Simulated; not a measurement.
Consider the formal exchange of groups at the Si–F bond: `BN[SiH2]F` + CH₄ → `BN[SiH2]C` + H–F.

Computed with an electronic-structure code on PBE0-D4/def2-TZVP structures; ΔE is electronic, products minus reactants. CCSD(T)/CBS is the MP2 limit (def2-TZVPP, def2-QZVPP) plus CCSD(T) − MP2 in def2-TZVPP, frozen cores. This one scheme is used for every species. Functionals use def2-TZVPP. One conformer a species, not always the lowest.

```tsv
level	ΔE (kcal/mol)
BHLYP-D4	38.5
PBE-QIDH	35.5
LC-ωPBE	35.7
HF/def2-SVP	39.4
```

(1) What does CCSD(T)/CBS give? (Estimate.)

Largest T1 diagnostic among the species: 0.012.

## Answers

(1) The program gave: +35.7 kcal/mol. The listed levels differ from it by 2.8, -0.2, 0.0, 3.7 kcal/mol.

In def2-TZVPP, CCSD(T) changes the Hartree–Fock value by −6.0 kcal/mol (the triples alone add −0.7 kcal/mol) and MP2 changes it by −5.9 kcal/mol. From BLYP to BHLYP (50 % exact exchange), in def2-TZVPP and without D4, ΔE moves by +1.2 kcal/mol.

CCSD(T)/CBS has its own doubt, a few kJ/mol and more with outer-core shells, so smaller differences from it don't rank the levels.

Wall times of runs on species here (2 to 12 atoms): PBE0-D4/def2-TZVPP single point (4 runs), 0.15 to 5 s each; PBE0-D4/def2-TZVP vibrational analysis (4 runs), 1.2 s to 3.8 min each. They ran on 2 threads of Arm Neoverse V2 (where recorded). Some hosts were shared with other jobs. The program was a development build.
